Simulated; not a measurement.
Saddle point of CH10AsNSi, closed shell (CH₇NSi ([CH3][SiH2][NH2]) + AsH₃ → CH₇AsSi ([CH3][SiH2][AsH2]) + NH₃; bonds formed: Si1–As7, N2–H6; bonds broken: Si1–N2, H6–As7), PBE0-D4/def2-TZVP structure:

```
14
angstrom
Si -0.3142 -0.8534 0.6023
N 1.1141 0.3008 0.9799
H -0.5051 -1.2977 2.0256
H 0.1703 -2.0452 -0.1164
C -1.8837 0.0087 0.1062
H 1.3081 0.5874 -0.0480
As 0.7081 0.2251 -2.1609
H 0.8625 1.0950 1.5662
H 1.9159 -0.1713 1.3945
H -2.0815 -0.1360 -0.9554
H -2.7216 -0.3647 0.7008
H -1.7991 1.0846 0.2769
H 1.0385 1.7198 -2.1543
H 2.1879 -0.1528 -2.2174
```

Energies are electronic, without zero-point energy. Barriers and step energies count from the start structure reached by relaxing down the imaginary mode; all methods use the PBE0-D4 structures, on which another method's saddle can fall below an end. Basis: def2-TZVPP, with def2-QZVPP for the basis limit; cores frozen in the correlated methods. Filled d shells of the heavier atoms are correlated. The def2 sets are not built for correlating such inner shells, so the correlated values are less sure here. B3LYP uses VWN-RPA correlation. Extrapolation: Hartree–Fock as exp(−7.88 √X), correlation as X^−2.97.

| method | barrier (eV) | step energy (eV) |
| --- | --- | --- |
| SPW92 | ? | 0.072 |
| PBE-D4 | 1.185 | 0.007 |
| BLYP-D4 | 1.370 | 0.120 |
| r2SCAN-D4 | 1.357 | 0.095 |
| B97M-V | 1.583 | 0.152 |
| PBE0-D4 | ? | 0.040 |
| B3LYP-D4 | 1.460 | 0.139 |
| r2SCAN0-D4 | 1.404 | 0.103 |
| BHLYP-D4 | 1.591 | 0.176 |
| CAM-B3LYP-D4 | 1.568 | 0.202 |
| wB97X-V | ? | 0.141 |
| wB97M-V | 1.471 | 0.145 |
| B2PLYP | 1.543 | 0.150 |
| PBE-QIDH | 1.426 | 0.090 |
| RPA on PBE | 1.643 | 0.147 |
| HF | 2.001 | 0.274 |
| MP2 | 1.487 | 0.117 |
| CCSD | 1.646 | 0.154 |
| CCSD(T) | 1.556 | 0.127 |

Question: Fill in the withheld barriers. (Judge from chemistry; the value comes from the calculation.)

Answer: By the calculation: PBE0-D4 1.302; SPW92 0.951; wB97X-V 1.565 eV. Each is the energy of the saddle less that of the start structure, by the same method.

For comparison, the barrier by CCSD(T) at an estimated basis limit (MP2 extrapolated from triple and quadruple zeta, plus CCSD(T) − MP2 in triple zeta) is 1.464 eV.

T1 diagnostic: at most 0.012.

Labels in which every atom is bracketed show which atoms are joined, not bond orders.

For scale, one of the runs: CCSD(T)/def2-TZVPP, 292 basis functions, launched by `dft run in.yaml --threads 8 --pin off --events-out ev --progress --plain --max-ram 19148MiB`. Time: 3.5 min of wall clock on 8 CPU threads of an Arm Neoverse V2; the host was shared. Peak host memory: 8.8 GiB.
